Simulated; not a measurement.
Input (revPBE/def2-TZVPD):

Input:
```yaml
crystal:
  periodic: [false, false, false]
  atoms:
    - {symbol: Sn, position_ang: [-0.13533936, -0.20004737, -0.10239354]}
    - {symbol: F, position_ang: [-1.15516598, 1.43207805, -0.02636242]}
    - {symbol: F, position_ang: [0.45204154, -0.53904553, 1.70030565]}
    - {symbol: F, position_ang: [1.45500976, 0.21834178, -1.10509022]}
basis:
  gaussian:
    orbitals: def2-TZVPD
hamiltonian:
  xc: {name: revPBE}
magnetization: {spin_polarized: true, initial_magnetization: 1}
output: {forces: true}
```

Output:

```
Functional definition: revPBE
integrals: 0.08 GiB planned
995 factors; their error is unknown
mean field: 0.75 GiB planned
mean field evaluation 1: about -13978.6840 eV, gradient 5.0e1 eV
mean field evaluation 2: about -13912.9318 eV, gradient 1.5e2 eV
mean field evaluation 4: about -13986.3582 eV, gradient 3.7e0 eV
mean field evaluation 8: about -13986.4095 eV, gradient 2.2e-1 eV
mean field evaluation 16: about -13986.4051 eV, gradient 3.4e-5 eV
mean field -13986.40511080 eV, -513.9909074959 hartree, gradient 2.4e-5 eV, S^2 0.751775; 0 other end points of the search recorded, 0 dependent functions left out
the calculation of the forces begins
reference -13986.40518379 eV, -513.9909101784 hartree; 25, 24 occupied and 151, 152 virtual orbitals, 995 factors
Total energy: -13986.40518379 eV, -513.9909101784 hartree
Atom 0 at    -0.135339    -0.200047    -0.102394 Å, force    -0.319756    -0.472744    -0.241947 eV/Å
Atom 1 at    -1.155166     1.432078    -0.026362 Å, force    -0.316592     0.477174     0.015639 eV/Å
Atom 2 at     0.452042    -0.539046     1.700306 Å, force     0.167259    -0.116178     0.535277 eV/Å
Atom 3 at     1.455010     0.218342    -1.105090 Å, force     0.469089     0.111748    -0.308969 eV/Å
Dipole moment:    -0.312668    -0.462160    -0.236555 e Å
```

It need not be the lowest isomer of its formula.
